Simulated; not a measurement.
Question: Fm70+, 30 electrons, occupied as [Ar] 3d10 4s1.75 5s0.25 (fractional occupations, a model configuration). Method: Dirac Kohn-Sham, PBE, spin-unpolarised, spherical densities, finite nucleus; Fermi nuclear charge, rms radius 5.89 fm (estimated from 0.836 A^(1/3) + 0.57 fm); computed with a radial shooting solver on a logarithmic mesh with Libxc functionals. Some entries of the table are withheld. Estimate them.

orbital,occ.,eigenvalue (eV),<r^2> (bohr^2),r(max) (bohr)
1s1/2,2,-146944.4,0.0002051,(1)
2s1/2,2,-32130.46,0.002963,0.04249
2p1/2,2,-31298.88,0.001993,0.02947
2p3/2,4,-25420.24,0.003135,0.03947
3s1/2,2,-11550.88,0.01861,0.1195
3p1/2,2,-11176.99,0.01647,0.1098
3p3/2,4,-9730.109,0.02186,0.1287
3d3/2,4,-9166.413,0.01607,(2)
3d5/2,6,-8882.306,0.01746,(3)
4s1/2,1.75,-5753.160,0.07104,0.2502
4p1/2,0,-5587.137,0.06825,0.2437
4p3/2,0,-5069.302,0.08337,0.2723
4d3/2,0,-4828.335,0.07527,0.2539
4d5/2,0,-4723.806,0.07917,0.2612
5s1/2,0.25,-3441.339,0.1955,0.4359

Answer: 
(1) 1s1/2 r(max) (bohr): 0.006921
(2) 3d3/2 r(max) (bohr): 0.09790
(3) 3d5/2 r(max) (bohr): 0.1028

The run behind this took 0.12 s of wall time on one thread of Arm Neoverse N1. The host was shared, so the time is rough.
